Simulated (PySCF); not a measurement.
Species: C₂H₉PSn.
Atom-mapped SMILES: `[CH3:1][P:2]([CH3:3])[SnH3:4]` (hydrogens: H5, H6, H7 on C1; H8, H9, H10 on C3; H11, H12, H13 on Sn4)

Level of theory: PySCF, PBE0-D3(BJ)/def2-SVP geometry optimisation, gas phase, def2 core potentials past Kr.

What internal coordinates does the optimisation give?

| bond | length (bohr) | order |
| --- | --- | --- |
| C1–P2, P2–C3 | 3.519 | single |
| P2–Sn4 | 4.758 | single |
| C1–H5 and 5 like bonds | 2.081 | single |
| Sn4–H11, Sn4–H12, Sn4–H13 | 3.248 | single |

Bonds in one row agree within 0.02 bohr and their mean is given. Orders are formal, as drawn. A selection of angles:
| angle | degrees |
| --- | --- |
| P2–C1–H5 | 108.2 |
| P2–C1–H6 | 113.9 |
| P2–C1–H7 | 109.7 |
| H5–C1–H6 | 108.4 |
| H6–C1–H7 | 108.9 |
| C1–P2–C3 | 99.4 |
| C1–P2–Sn4 | 98.7 |
| C3–P2–Sn4 | 98.5 |
| P2–Sn4–H11 | 109.8 |
| H11–Sn4–H12 | 109.0 |

P2 (three-coordinate phosphorus) is pyramidal (angles 99.4°, 98.7° and 98.5°, sum 296.5°, 0.97 Å off the plane of its three neighbours). Sn4 (tin bonded to P and 3 H) is tetrahedral (angles from 108.8° to 110.5°).

Whether it is a minimum is left open (no frequencies).

Cost: the PBE0-D3(BJ)/def2-SVP geometry optimisation behind this (13 atoms in its input) took 54 s on one thread of Arm Neoverse N1, with a peak memory of 0.5 GiB. The host was shared with other jobs, which can slow a run.
